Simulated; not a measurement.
Spin states of H2Mo (SMILES [MoH2]), each relaxed at B3LYP-D3(BJ)/def2-TZVP; lowest solutions found, singlets restricted, no spin–orbit coupling, no relativity up to Kr.
Multiplicity 5 (charge 0, multiplicity 5):
```xyz
3

Mo     0.598     0.129     0.219
H     -0.091    -1.411    -0.072
H     -0.541     1.330    -0.217
```
Multiplicity 1 (charge 0, multiplicity 1):
```xyz
3

Mo     0.622     0.133     0.228
H     -0.109    -1.368    -0.079
H     -0.545     1.283    -0.220
```

Run with an electronic-structure code (Gaussian basis) for Hartree–Fock, density functionals and correlated methods.  In def2 rows elements past Kr take small-core potentials, without spin–orbit coupling.

The energy of multiplicity 1 less that of multiplicity 5 (kcal/mol) and the share of exact exchange:

| functional | exact exchange (%) | value |
|---|---|---|
| PBE/def2-TZVPP | 0 | 62.02 |
| PBE0/def2-TZVPP | 25 | 65.80 |
| BLYP/def2-TZVPP | 0 | 51.89 |
| B3LYP/def2-TZVPP | 20 | 54.73 |
| BHLYP/def2-TZVPP | 50 | 58.28 |
| r2SCAN/def2-TZVPP | 0 | 73.02 |
| r2SCANh/def2-TZVPP | 10 | 73.77 |

Problem. Take the value as linear in the share of exact exchange along PBE and PBE0. Give the slope, say whether the sign turns, and set the other functionals against that line.

Solution. 
Slope: (65.80 − (62.02))/2.5 = 1.52 kcal/mol for each 10 %. The line keeps its sign from 0 to 100 %. At 50 % it gives 69.6 kcal/mol. The LYP pair gives (58.28 − (51.89))/5 = 1.28 for each 10 %. BHLYP, at 50 %, lies -11.3 from the PBE line. B3LYP, at 20 %, lies -10.3 from the PBE line. r2SCAN, with none, stands 11.0 from PBE. The r2SCAN pair gives 0.75 for 10 %.

The program is an electronic-structure code.
